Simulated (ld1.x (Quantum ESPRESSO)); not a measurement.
# PBEsol PAW dataset for lead (Pb), fully relativistic all-electron reference.

Input for ld1.x (Quantum ESPRESSO) 7.5:

```
&input
   title='Pb', zed=82., rel=2, dft='PBESOL', iswitch=3,
   config='[Xe] 4f14 5d10 6s1 6p3', rel_dist='average',
   nld=5, rlderiv=2.30, eminld=-4.0, emaxld=5.0, deld=0.02
 /
 &inputp
   pseudotype=3, lpaw=.true., tm=.true., lloc=-1, rcloc=2.00,
   nlcc=.true., new_core_ps=.true.,
   which_augfun='PSQ', rmatch_augfun_nc=.true.,
   file_pseudopw='Pb.UPF', file_wfcaegen='ae.wfc', file_wfcncgen='nc.wfc', file_beta='beta', file_chi='chi', file_wfcusgen='us.wfc'
 /
6
6S  1  0   1.00   0.00  1.80  2.10  0.0
6S  1  0   0.00   1.15  1.80  2.10  0.0
6P  2  1   3.00   0.00  1.70  2.00  0.0
6P  2  1   0.00   0.55  1.70  2.00  0.0
5D  3  2  10.00   0.00  1.50  2.10  0.0
5D  3  2   0.00   1.75  1.50  2.10  0.0
 &test
   configts(1)='5d10 6s1 6p3'
 /
```

Command:

```bash
ld1.x < Pb.in > Pb.out
```

The program printed (shortened: banner, matrices, multipoles, cross overlaps and the repeated all-electron block are left out):

```
[... start of the log left out ...]
     Wfc 6S LC norm =  0.99989620 SC norm =  0.00010007 missing  0.00000372
     Speed at rcutus      0.739 a.u.,  v/c =  0.005391,  (v/c)^2 =  0.00002906

     Wfc 6P LC norm =  0.99993902 SC norm =  0.00006070 missing  0.00000028
     Speed at rcutus      0.824 a.u.,  v/c =  0.006013,  (v/c)^2 =  0.00003615

     Wfc 6P LC norm =  0.99995545 SC norm =  0.00003868 missing  0.00000588
     Speed at rcutus      0.692 a.u.,  v/c =  0.005047,  (v/c)^2 =  0.00002547

     Wfc 5D LC norm =  0.99967216 SC norm =  0.00032775 missing  0.00000009
     Speed at rcutus      0.145 a.u.,  v/c =  0.001060,  (v/c)^2 =  0.00000112

     Wfc 5D LC norm =  0.99969406 SC norm =  0.00030448 missing  0.00000146
     Speed at rcutus      0.246 a.u.,  v/c =  0.001792,  (v/c)^2 =  0.00000321
      Wfc-us  6S rcutus= 2.103  Estimated cut-off energy=    10.38 Ry
      Wfc-us  6S rcutus= 2.103  Estimated cut-off energy=    14.46 Ry
      Wfc-us  6P rcutus= 2.000  Estimated cut-off energy=    17.96 Ry
      Wfc-us  6P rcutus= 2.000  Estimated cut-off energy=    17.28 Ry
      Wfc-us  6P rcutus= 2.000  Estimated cut-off energy=    19.14 Ry
      Wfc-us  6P rcutus= 2.000  Estimated cut-off energy=    18.13 Ry
      Wfc-us  5D rcutus= 2.103  Estimated cut-off energy=    27.46 Ry
      Wfc-us  5D rcutus= 2.103  Estimated cut-off energy=    27.32 Ry
      Wfc-us  5D rcutus= 2.103  Estimated cut-off energy=    22.99 Ry
      Wfc-us  5D rcutus= 2.103  Estimated cut-off energy=    22.65 Ry

     Required augmentation: PSQ   radius:    2.100000

     Q pseudized with Bessel functions
     Expected ecutrho=     232.8401 due to l1=  2   l2=  2

 %%%%%%%%%%%%%%%%%%%%%%%%%%%%%%%%%%%%%%%%%%%%%%%%%%%%%%%%%%%%%%%%%%%%%%%%%%%%%%
     Error in routine new_paw_hamiltonian (1):
     negative rho
 %%%%%%%%%%%%%%%%%%%%%%%%%%%%%%%%%%%%%%%%%%%%%%%%%%%%%%%%%%%%%%%%%%%%%%%%%%%%%%

     stopping ...
```

The run stopped because the spherical valence density built from the smooth waves and the augmentation charge turned negative at some radius.

The run took about 0.23 s on one core of a shared server CPU.
